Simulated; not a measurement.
Values are calculated unless marked as measured or tabulated.
Bk4+, 93 electrons, occupied as [Hg] 5f7 6p5 6f1 (not the ground configuration). Level of theory: non-relativistic Kohn-Sham, LDA (Slater exchange, Perdew-Zunger correlation), spin-unpolarised, spherical densities, point nucleus; relativity is left out, which matters for an element this heavy (a radial shooting solver on a logarithmic mesh with Libxc functionals).

X-ray form factor f0, the Fourier transform of the density (f0(0) = 93):

sin(theta)/lambda (1/angstrom),f0 (electrons)
0.05,91.967
0.1,89.235
0.15,85.494
0.2,81.259
0.25,76.844
0.3,72.486
0.4,64.536
0.5,57.860
0.6,52.251
0.8,43.371
1,36.846
1.25,30.688
1.5,25.625
2,18.094

Cost: the run behind this took 0.12 s of wall time on one thread (processor not recorded).
